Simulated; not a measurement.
Reaction (substitution at a C–C bond): `FCCO[SiH3]` + H–F → `FCO[SiH3]` + fluoromethane

Isolated molecules relaxed with PBE0-D4/def2-TZVP; ΔE leaves out vibrations. CCSD(T)/CBS adds triple-zeta CCSD(T) − MP2 to the extrapolated MP2 energy (def2 sets, frozen cores). This one scheme is used for every species. Functionals use def2-TZVPP. Each species was taken in one conformer, which may not be the lowest.

(1) Is it downhill or uphill in electronic energy at CCSD(T)/CBS, and by how much? (An estimate is asked.)

(2) What do these levels give: B97M-V, r2SCANh-D4, r2SCAN0-D4, BHLYP-D4, PBE, BLYP, r2SCAN, r2SCANh, RPA@PBE/def2-TZVPP, HF/def2-TZVPP, HF/CBS(def2), CCSD/CBS(def2)? (An estimate is asked.)

Largest T1 diagnostic among the species: 0.012.

Answers

(1) The program gave: Uphill: ΔE = +32.6 kJ/mol.

(2) The calculation gave: B97M-V 19.1, r2SCANh-D4 21.3, r2SCAN0-D4 23.5, BHLYP-D4 19.2, PBE 18.3, BLYP 8.2, r2SCAN 18.5, r2SCANh 20.0, RPA@PBE/def2-TZVPP 22.1, HF/def2-TZVPP 7.7, HF/CBS(def2) 8.0, CCSD/CBS(def2) 31.3 kJ/mol.

The D4 term adds +6.1 kJ/mol with B3LYP and +3.5 kJ/mol with PBE0; it sums over pairs of atoms, weighted by their polarisabilities, and B3LYP, whose exchange is more repulsive, gets the larger term. In def2-TZVPP, CCSD(T) changes the Hartree–Fock value by +20.1 kJ/mol (the triples alone add +1.3 kJ/mol) and MP2 changes it by +26.7 kJ/mol.

B3LYP here is the variant with VWN-RPA as its local correlation; programs differ in this.

Wall-clock times of runs on species here (2 to 12 atoms): PBE0-D4/def2-TZVPP single point (4 runs), 0.15 to 3.5 s each; r2SCANh-D4/def2-TZVPP single point (4 runs), 0.45 to 6.5 s each; PBE0-D4/def2-TZVP relaxation (4 runs), 0.76 to 58 s each; PBE0-D4/def2-TZVP vibrational analysis (4 runs), 1.2 s to 3.1 min each. They ran on 2 to 4 threads of Arm Neoverse V1 (where recorded). Some hosts were shared with other jobs. The program was a development build.
